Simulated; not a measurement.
Reactions of `[SiH2]`.

Gas-phase electronic energies from the program, PBE0-D4/def2-TZVP geometries. CCSD(T)/CBS is the MP2 limit (def2-TZVPP, def2-QZVPP) plus CCSD(T) − MP2 in def2-TZVPP, frozen cores. Small cases extrapolate CCSD(T) itself. DFT in def2-TZVPP. Open shells (•) are unrestricted, without spin–orbit coupling. Spin–orbit coupling would lower the free atoms: a little for F, Si. Bonds to Br, Ge, Mg are less sure, by a few kJ/mol each and by 10 to 20 or more in all where they break to atoms, as the def2 sets lack core-valence functions. Scalar relativity is left out up to krypton. One conformer a species, not always the lowest.

```tsv
reaction	B2PLYP (kJ/mol)	MP2/CBS(def2) (kJ/mol)
`[SiH2]` + `[SiH3]OB(Cl)Br` → `[SiH]Br` + `[SiH3]OBCl`	-73	-68
`[SiH2]` + `[OH]`• → `[SiH]`• + H₂O	-186	-216
`[SiH2]` + `C[O][Mg][OH]` → `O[SiH]` + `C[O][MgH]`	-27	-17
`[SiH2]` + `F[C](F)F`• → `[SiH]`• + `FC(F)F`	-136	-145
`[SiH2]` + `[CH3]`• → `[SiH]`• + CH₄	-137	-141
`[SiH2]` + F• → `[SiH]`• + H–F	-251	-285
`[SiH2]` + `CCOC(F)F` → `CC[SiH]` + `OC(F)F`	-68	-79
`[SiH2]` → 2 H• + Si•	633	619
`[SiH2]` + `[F][Ge][SH]` → `F[SiH]` + `[SH][GeH]`	-43	-45
`[SiH2]` → H• + `[SiH]`•	327	328
```

Task: Give the CCSD(T)/CBS values in the same order. (An estimate is asked.)

Result: The calculation gave: -67, -192, -20, -141, -135, -259, -70, 644, -45, 335 kJ/mol.

Largest T1 diagnostic: 0.034, for `[SiH]`•, so its coupled-cluster energy is less sure.

Extrapolated directly: `[SiH2]` + `[OH]`• → `[SiH]`• + H₂O; `[SiH2]` + `[CH3]`• → `[SiH]`• + CH₄; `[SiH2]` + F• → `[SiH]`• + H–F; `[SiH2]` → 2 H• + Si•; `[SiH2]` → H• + `[SiH]`•.

Wall times of runs on species here (2 to 12 atoms): PBE0-D4/def2-TZVPP single point (21 runs), 0.15 to 4.2 s each; PBE0-D4/def2-TZVP vibrational analysis (21 runs), 0.8 s to 3.2 min each. They ran on 2 to 4 threads of various AMD EPYC and Arm Neoverse processors (where recorded). Some hosts were shared, and the program was a development build.
